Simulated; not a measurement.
One change: `O[CH2][Al]([OH])[Cl]` becomes `C[CH2][Al]([OH])[Cl]`.

PBE0-D4/def2-TZVP geometries, multiplicity 1. Each molecule was computed in one conformer, which needn't be the lowest.

```tsv
property	`O[CH2][Al]([OH])[Cl]`
HOMO energy (B3LYP/def2-TZVPP) / eV	-7.23
HOMO–LUMO gap (PBE0/def2-TZVPP) / eV	6.99
size of the dipole moment (B3LYP/def2-TZVPP) / D	1.78
LUMO energy (PBE/def2-TZVPP) / eV	-1.29
HOMO–LUMO gap (ωB97M-V/def2-TZVPP) / eV	10.89
LUMO energy (PBE0/def2-TZVPP) / eV	-0.47
```

Task: Give the same properties after the change, and the shifts. (Estimate.)

Result: The calculation gave: 
```tsv
property	`C[CH2][Al]([OH])[Cl]`	shift
HOMO energy (B3LYP/def2-TZVPP) / eV	-7.92	-0.69
HOMO–LUMO gap (PBE0/def2-TZVPP) / eV	7.88	0.89
size of the dipole moment (B3LYP/def2-TZVPP) / D	0.75	-1.03
LUMO energy (PBE/def2-TZVPP) / eV	-1.07	0.22
HOMO–LUMO gap (ωB97M-V/def2-TZVPP) / eV	11.63	0.74
LUMO energy (PBE0/def2-TZVPP) / eV	-0.26	0.21
```

With PBE0 the HOMO falls by 0.67 eV and the LUMO rises by 0.21 eV, so the gap widens by about 0.88 eV. PBE moves the HOMO by -0.90 eV and ωB97M-V by -0.56 eV. Dipoles are sizes alone; their direction can turn.

B3LYP here is the variant with VWN-RPA as its local correlation; programs differ in this.

Positive LUMOs are unbound, so they and the gaps depend on the basis.

Wall times of runs on species here (9 to 11 atoms): PBE0-D4/def2-TZVPP single point (2 runs), 2.5 to 3 s each; B97M-V/def2-TZVPP single point, 9 s; PBE0-D4/def2-TZVP relaxation (2 runs), 50 to 62 s each; PBE0-D4/def2-TZVP vibrational analysis, 2.5 min. They ran on 4 threads of Arm Neoverse V2 or Intel Xeon Platinum 8488C. The hosts were shared, so the times are rough. The program was a development build.
